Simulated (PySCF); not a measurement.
C$_{2}$H$_{3}$O$_{2}$, charge -1, singlet, geometry from GFN2-xTB (a state made from the parent by changing its charge), with bond 3-2 at 1.3 times its length; PySCF with TPSS/6-31G**.

Input for PySCF:
```python
from pyscf import gto, scf, dft

mol = gto.M(
    atom='''
C    -1.340626   -0.259666   -0.011252
C     0.216262    0.039389   -0.000469
O     1.178902   -1.250972   -0.063279
O     0.524970    1.238340    0.060433
H    -1.759856    0.009837    0.958224
H    -1.523848   -1.315736   -0.204163
H    -1.823901    0.346413   -0.776919
''',
    basis='6-31g**',
    charge=-1,
    spin=0,
    verbose=4,
)

mf = dft.RKS(mol)
mf.xc = 'tpss'
mf.diis = False
mf.max_cycle = 100
mf.kernel()
```

What the program printed (banner, timings and long lists left out):

```
PySCF version 2.14.0

[INPUT] verbose = 4
[INPUT] num. atoms = 7
[INPUT] num. electrons = 32
[INPUT] charge = -1
[INPUT] spin (= nelec alpha-beta = 2S) = 0
[INPUT] symmetry False subgroup None
[INPUT] Mole.unit = angstrom
[INPUT] Symbol           X                Y                Z      unit          X                Y                Z       unit  Magmom
[...]
nuclear repulsion = 103.835777655925
number of shells = 33
number of NR pGTOs = 129
number of NR cGTOs = 71
basis = 6-31g**
ecp = {}

******** <class 'pyscf.dft.rks.RKS'> ********
method = RKS
initial guess = minao
damping factor = 0
level_shift factor = 0
DIIS disabled
SCF conv_tol = 1e-09
SCF conv_tol_grad = None
SCF max_cycles = 100
direct_scf = True
direct_scf_tol = 1e-13
XC library pyscf.dft.libxc version 7.1.2
    S. Lehtola, C. Steigemann, M. J. T. Oliveira, and M. A. L. Marques,  SoftwareX 7, 1–5 (2018)
XC functionals = tpss
    J. Tao, J. P. Perdew, V. N. Staroverov, and G. E. Scuseria,  Phys. Rev. Lett. 91, 146401 (2003)
    J. P. Perdew, J. Tao, V. N. Staroverov, and G. E. Scuseria,  J. Chem. Phys. 120, 6898 (2004)
    J. Tao, J. P. Perdew, V. N. Staroverov, and G. E. Scuseria,  Phys. Rev. Lett. 91, 146401 (2003)
    J. P. Perdew, J. Tao, V. N. Staroverov, and G. E. Scuseria,  J. Chem. Phys. 120, 6898 (2004)
radial grids:
    Treutler-Ahlrichs [JCP 102, 346 (1995); DOI:10.1063/1.469408] (M4) radial grids

becke partition: Becke, JCP 88, 2547 (1988); DOI:10.1063/1.454033
pruning grids: <function nwchem_prune>
grids dens level: 3
symmetrized grids: False
atomic radii adjust function: <function treutler_atomic_radii_adjust>
small_rho_cutoff = 0
Set gradient conv threshold to 3.16228e-05
Initial guess from minao.
tot grids = 85824
init E= -228.423829953
[...]
cycle= 1 E= -228.098068427613  delta_E= 0.326  |g|= 1.31  |ddm|= 2.49
[...]
cycle= 2 E= -222.515733759517  delta_E= 5.58  |g|= 3.39  |ddm|= 21.6
[...]
cycle= 3 E= -197.814494966457  delta_E= 24.7  |g|= 6.19  |ddm|= 23.6
[...]
cycle= 4 E= -169.330488287012  delta_E= 28.5  |g|= 10.8  |ddm|= 21.2
[...]
cycle= 5 E= -189.148590888317  delta_E= -19.8  |g|= 7.61  |ddm|= 21.3
[...]
cycle= 6 E= -147.47643277743  delta_E= 41.7  |g|= 11.7  |ddm|= 19.9
[...]
cycle= 7 E= -153.918237482705  delta_E= -6.44  |g|= 7.37  |ddm|= 20.5
[...]
cycle= 8 E= -127.745784171435  delta_E= 26.2  |g|= 11.9  |ddm|= 19.3
[...]
cycle= 9 E= -153.950242106513  delta_E= -26.2  |g|= 7.34  |ddm|= 19.4
[...]
cycle= 10 E= -128.013408306858  delta_E= 25.9  |g|= 11.8  |ddm|= 19.5
[...]
cycle= 11 E= -153.957281734634  delta_E= -25.9  |g|= 7.34  |ddm|= 19.5
[...]
cycle= 12 E= -128.027058134001  delta_E= 25.9  |g|= 11.8  |ddm|= 19.5
[...]
cycle= 13 E= -153.957617086264  delta_E= -25.9  |g|= 7.34  |ddm|= 19.5
[...]
cycle= 14 E= -128.027626757776  delta_E= 25.9  |g|= 11.8  |ddm|= 19.5
[...]
cycle= 15 E= -153.957632477347  delta_E= -25.9  |g|= 7.34  |ddm|= 19.5
[...]
cycle= 16 E= -128.027650267749  delta_E= 25.9  |g|= 11.8  |ddm|= 19.5
[...]
cycle= 17 E= -153.957633149362  delta_E= -25.9  |g|= 7.34  |ddm|= 19.5
[...]
cycle= 18 E= -128.027651235109  delta_E= 25.9  |g|= 11.8  |ddm|= 19.5
[...]
cycle= 19 E= -153.957633177907  delta_E= -25.9  |g|= 7.34  |ddm|= 19.5
[...]
cycle= 20 E= -128.027651274809  delta_E= 25.9  |g|= 11.8  |ddm|= 19.5
[...]
cycle= 21 E= -153.957633179102  delta_E= -25.9  |g|= 7.34  |ddm|= 19.5
[...]
cycle= 22 E= -128.027651276435  delta_E= 25.9  |g|= 11.8  |ddm|= 19.5
[...]
cycle= 23 E= -153.95763317915  delta_E= -25.9  |g|= 7.34  |ddm|= 19.5
[...]
cycle= 24 E= -128.027651276501  delta_E= 25.9  |g|= 11.8  |ddm|= 19.5
[...]
cycle= 25 E= -153.957633179153  delta_E= -25.9  |g|= 7.34  |ddm|= 19.5
[...]
cycle= 26 E= -128.027651276504  delta_E= 25.9  |g|= 11.8  |ddm|= 19.5
[...]
cycle= 27 E= -153.957633179152  delta_E= -25.9  |g|= 7.34  |ddm|= 19.5
[...]
cycle= 28 E= -128.027651276504  delta_E= 25.9  |g|= 11.8  |ddm|= 19.5
[...]
cycle= 29 E= -153.957633179153  delta_E= -25.9  |g|= 7.34  |ddm|= 19.5
[...]
cycle= 30 E= -128.027651276504  delta_E= 25.9  |g|= 11.8  |ddm|= 19.5
[...]
cycle= 31 E= -153.957633179153  delta_E= -25.9  |g|= 7.34  |ddm|= 19.5
[...]
cycle= 32 E= -128.027651276504  delta_E= 25.9  |g|= 11.8  |ddm|= 19.5
[...]
cycle= 33 E= -153.957633179153  delta_E= -25.9  |g|= 7.34  |ddm|= 19.5
[...]
cycle= 34 E= -128.027651276505  delta_E= 25.9  |g|= 11.8  |ddm|= 19.5
[...]
cycle= 35 E= -153.957633179154  delta_E= -25.9  |g|= 7.34  |ddm|= 19.5
[...]
cycle= 36 E= -128.027651276506  delta_E= 25.9  |g|= 11.8  |ddm|= 19.5
[...]
cycle= 37 E= -153.957633179152  delta_E= -25.9  |g|= 7.34  |ddm|= 19.5
[...]
cycle= 38 E= -128.027651276503  delta_E= 25.9  |g|= 11.8  |ddm|= 19.5
[...]
cycle= 39 E= -153.957633179153  delta_E= -25.9  |g|= 7.34  |ddm|= 19.5
[...]
cycle= 40 E= -128.027651276504  delta_E= 25.9  |g|= 11.8  |ddm|= 19.5
[...]
cycle= 41 E= -153.957633179154  delta_E= -25.9  |g|= 7.34  |ddm|= 19.5
[...]
cycle= 42 E= -128.027651276505  delta_E= 25.9  |g|= 11.8  |ddm|= 19.5
[...]
cycle= 43 E= -153.957633179154  delta_E= -25.9  |g|= 7.34  |ddm|= 19.5
[...]
cycle= 44 E= -128.027651276505  delta_E= 25.9  |g|= 11.8  |ddm|= 19.5
[...]
cycle= 45 E= -153.957633179153  delta_E= -25.9  |g|= 7.34  |ddm|= 19.5
[...]
cycle= 46 E= -128.027651276505  delta_E= 25.9  |g|= 11.8  |ddm|= 19.5
[...]
cycle= 47 E= -153.957633179153  delta_E= -25.9  |g|= 7.34  |ddm|= 19.5
[...]
cycle= 48 E= -128.027651276503  delta_E= 25.9  |g|= 11.8  |ddm|= 19.5
[...]
cycle= 49 E= -153.957633179153  delta_E= -25.9  |g|= 7.34  |ddm|= 19.5
[...]
cycle= 50 E= -128.027651276505  delta_E= 25.9  |g|= 11.8  |ddm|= 19.5
[...]
cycle= 51 E= -153.957633179153  delta_E= -25.9  |g|= 7.34  |ddm|= 19.5
[...]
cycle= 52 E= -128.027651276504  delta_E= 25.9  |g|= 11.8  |ddm|= 19.5
[...]
cycle= 53 E= -153.957633179152  delta_E= -25.9  |g|= 7.34  |ddm|= 19.5
[...]
cycle= 54 E= -128.027651276504  delta_E= 25.9  |g|= 11.8  |ddm|= 19.5
[...]
cycle= 55 E= -153.957633179154  delta_E= -25.9  |g|= 7.34  |ddm|= 19.5
[...]
cycle= 56 E= -128.027651276505  delta_E= 25.9  |g|= 11.8  |ddm|= 19.5
[...]
cycle= 57 E= -153.957633179152  delta_E= -25.9  |g|= 7.34  |ddm|= 19.5
[...]
cycle= 58 E= -128.027651276505  delta_E= 25.9  |g|= 11.8  |ddm|= 19.5
[...]
cycle= 59 E= -153.957633179153  delta_E= -25.9  |g|= 7.34  |ddm|= 19.5
[...]
cycle= 60 E= -128.027651276505  delta_E= 25.9  |g|= 11.8  |ddm|= 19.5
[...]
cycle= 61 E= -153.957633179154  delta_E= -25.9  |g|= 7.34  |ddm|= 19.5
[...]
cycle= 62 E= -128.027651276504  delta_E= 25.9  |g|= 11.8  |ddm|= 19.5
[...]
cycle= 63 E= -153.957633179152  delta_E= -25.9  |g|= 7.34  |ddm|= 19.5
[...]
cycle= 64 E= -128.027651276505  delta_E= 25.9  |g|= 11.8  |ddm|= 19.5
[...]
cycle= 65 E= -153.957633179154  delta_E= -25.9  |g|= 7.34  |ddm|= 19.5
[...]
cycle= 66 E= -128.027651276505  delta_E= 25.9  |g|= 11.8  |ddm|= 19.5
[...]
cycle= 67 E= -153.957633179152  delta_E= -25.9  |g|= 7.34  |ddm|= 19.5
[...]
cycle= 68 E= -128.027651276505  delta_E= 25.9  |g|= 11.8  |ddm|= 19.5
[...]
cycle= 69 E= -153.957633179153  delta_E= -25.9  |g|= 7.34  |ddm|= 19.5
[...]
cycle= 70 E= -128.027651276505  delta_E= 25.9  |g|= 11.8  |ddm|= 19.5
[...]
cycle= 71 E= -153.957633179153  delta_E= -25.9  |g|= 7.34  |ddm|= 19.5
[...]
cycle= 72 E= -128.027651276504  delta_E= 25.9  |g|= 11.8  |ddm|= 19.5
[...]
cycle= 73 E= -153.957633179154  delta_E= -25.9  |g|= 7.34  |ddm|= 19.5
[...]
cycle= 74 E= -128.027651276505  delta_E= 25.9  |g|= 11.8  |ddm|= 19.5
[...]
cycle= 75 E= -153.957633179153  delta_E= -25.9  |g|= 7.34  |ddm|= 19.5
[...]
cycle= 76 E= -128.027651276505  delta_E= 25.9  |g|= 11.8  |ddm|= 19.5
[...]
cycle= 77 E= -153.957633179153  delta_E= -25.9  |g|= 7.34  |ddm|= 19.5
[...]
cycle= 78 E= -128.027651276506  delta_E= 25.9  |g|= 11.8  |ddm|= 19.5
[...]
cycle= 79 E= -153.957633179153  delta_E= -25.9  |g|= 7.34  |ddm|= 19.5
[...]
cycle= 80 E= -128.027651276505  delta_E= 25.9  |g|= 11.8  |ddm|= 19.5
[...]
cycle= 81 E= -153.957633179153  delta_E= -25.9  |g|= 7.34  |ddm|= 19.5
[...]
cycle= 82 E= -128.027651276504  delta_E= 25.9  |g|= 11.8  |ddm|= 19.5
[...]
cycle= 83 E= -153.957633179153  delta_E= -25.9  |g|= 7.34  |ddm|= 19.5
[...]
cycle= 84 E= -128.027651276504  delta_E= 25.9  |g|= 11.8  |ddm|= 19.5
[...]
cycle= 85 E= -153.957633179153  delta_E= -25.9  |g|= 7.34  |ddm|= 19.5
[...]
cycle= 86 E= -128.027651276505  delta_E= 25.9  |g|= 11.8  |ddm|= 19.5
[...]
cycle= 87 E= -153.957633179153  delta_E= -25.9  |g|= 7.34  |ddm|= 19.5
[...]
cycle= 88 E= -128.027651276505  delta_E= 25.9  |g|= 11.8  |ddm|= 19.5
[...]
cycle= 89 E= -153.957633179154  delta_E= -25.9  |g|= 7.34  |ddm|= 19.5
[...]
cycle= 90 E= -128.027651276505  delta_E= 25.9  |g|= 11.8  |ddm|= 19.5
[...]
cycle= 91 E= -153.957633179152  delta_E= -25.9  |g|= 7.34  |ddm|= 19.5
[...]
cycle= 92 E= -128.027651276505  delta_E= 25.9  |g|= 11.8  |ddm|= 19.5
[...]
cycle= 93 E= -153.957633179153  delta_E= -25.9  |g|= 7.34  |ddm|= 19.5
[...]
cycle= 94 E= -128.027651276506  delta_E= 25.9  |g|= 11.8  |ddm|= 19.5
[...]
cycle= 95 E= -153.957633179153  delta_E= -25.9  |g|= 7.34  |ddm|= 19.5
[...]
cycle= 96 E= -128.027651276504  delta_E= 25.9  |g|= 11.8  |ddm|= 19.5
[...]
cycle= 97 E= -153.957633179153  delta_E= -25.9  |g|= 7.34  |ddm|= 19.5
[...]
cycle= 98 E= -128.027651276504  delta_E= 25.9  |g|= 11.8  |ddm|= 19.5
[...]
cycle= 99 E= -153.957633179153  delta_E= -25.9  |g|= 7.34  |ddm|= 19.5
[...]
cycle= 100 E= -128.027651276504  delta_E= 25.9  |g|= 11.8  |ddm|= 19.5
SCF not converged.
SCF energy = -128.027651276504
```

Convergence was not reached.
